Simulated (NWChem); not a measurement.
|  | SMILES | formula | geometry optimised at |
|---|---|---|---|
| A | C[Si]C | C2H6Si, singlet | PBE0/def2-SVP |
| B | [SiH](CN)(F)F | CH5F2NSi | PBE0/def2-SVP |
| C | CC(F)(F)Cl | C2H3ClF2 | PBE-D3(BJ)/def2-SVP |
| D | O[Si@@H]1C=N[SiH2]1 | CH5NOSi2 | PBE0/def2-SVP |

### Question
Rank by vertical ionisation energy (ΔSCF), lowest first, as NWChem gives it at PBE/6-31+G*. Flexible species stand in one conformer each, which need not be the lowest.

### Answer
A (8.01 eV), D (8.61 eV), B (9.20 eV), C (11.67 eV)
